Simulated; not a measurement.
Wavefunction ladder for CH6GaSSb, SMILES `[SH][GaH][CH2][SbH2]`

```xyz
10

S     2.235    1.468   -0.404
Ga    0.174    0.727   -0.711
C    -0.831    0.373    0.919
Sb   -0.585   -1.765    1.259
H     2.566    1.425   -1.704
H    -0.321    0.445   -2.164
H    -0.448    0.891    1.797
H    -1.903    0.550    0.829
H    -1.647   -2.200   -0.011
H     0.759   -1.914    0.192
```

The species carries charge 0 and has multiplicity 1. Correlated methods include outer-core shells of Ga, Sb, which these sets cover unevenly. Scalar relativity is left out up to krypton. Sb takes the def2 core potential. All single points use the PBE0-D4/def2-TZVP geometry. It is one conformer, not always the lowest. Frozen core, restricted reference.

```
     basis      HF (Eh)  MP2 corr.  CCSD corr.       (T)  CCSD(T) total
  def2-SVP  -2601.00428   -0.61585    -0.65863  -0.02211    -2601.68502
def2-TZVPP  -2601.44717   -0.94572    -0.97349  -0.03859    -2602.45925
def2-QZVPP  -2601.50236   -1.45940           –         –              –
```

Wall-clock times of runs on this molecule (10 atoms): PBE0-D4/def2-SVP single point, 2 s; CCSD(T)/def2-SVP single point, 16 s; PBE0-D4/def2-TZVP relaxation, 2.9 min; CCSD(T)/def2-TZVPP single point, 6.9 min. They ran on 4 threads of Arm Neoverse V1. The hosts were shared, so the times are rough. The program was a development build.
